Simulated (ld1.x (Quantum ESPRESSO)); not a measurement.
**LDA (PZ) PAW dataset for iron (Fe), scalar-relativistic all-electron reference.**

Fe (Z = 26), PAW, made with ld1.x (Quantum ESPRESSO) 7.5 (LDA (PZ), scalar-relativistic). Core [Ne], reference 3s2 3p6 3d6 4s1 4p0 (charge +1). Waves: 3s (bound): rcut 1.15, rcutus 1.35 bohr; 4s (bound): rcut 1.15, rcutus 1.35 bohr; 3p (bound): rcut 1.15, rcutus 1.20 bohr; 4p (bound, empty): rcut 1.15, rcutus 1.20 bohr; 3d (bound): rcut 0.95, rcutus 1.25 bohr; 3d channel at 3.8 Ry: rcut 0.95, rcutus 1.25 bohr. Local part: all-electron potential smoothed inside 1.05 bohr (lloc = -1). Core correction: a·sin(br)/r model core, default radius (core density twice the valence density). Augmentation charge: BESSEL, radius 0.90 bohr.

All-electron outer shells of the reference configuration (LDA (PZ), scalar-relativistic, ld1.x):

```
shell  level (eV)  outermost node (bohr)  outermost maximum (bohr)
   2p     -706.50                      –                      0.18
   3s     -102.12                   0.33                      0.70
   3p      -68.54                   0.30                      0.72
   3d      -16.27                      –                      0.71
   4s      -12.63                   1.00                      2.26
   4p       -7.55                   1.09                      2.80
```

**Question.** Is the overlap operator S = 1 + Σ q|β⟩⟨β| positive definite (Bessel basis up to 400 Ry)?

**Answer.** No: its lowest eigenvalue is -0.354, in the p channel, so the generalised eigenproblem breaks down once the basis is large enough.

**Question.** Tests: 3s2 3p6 3d6 4s2 4p0; 3s2 3p6 3d6 4s0 4p0; 3s2 3p6 3d5 4s0 4p0; 3s2 3p5 3d6 4s2 4p0; 3s2 3p6 3d5 4s2 4p1; 3s2 3p6 3d5 4s2 4p0; 3s1 3p6 3d6 4s2 4p0. Which has the largest error in its energy relative to the reference configuration, and how large is it?

**Answer.** 3s2 3p5 3d6 4s2 4p0, with -21 meV (all-electron minus pseudo) on +58.60 eV.

The ghost test of this file was not conclusive. Its overlap operator is not positive definite in a basis up to 400 Ry (lowest eigenvalue p -0.35), so the file is unfit for use: the generalised eigenproblem breaks down once the basis is large enough, and its test numbers describe a broken file.

The calculation behind this needed 1.8 s (wall time) on one thread (processor not recorded).
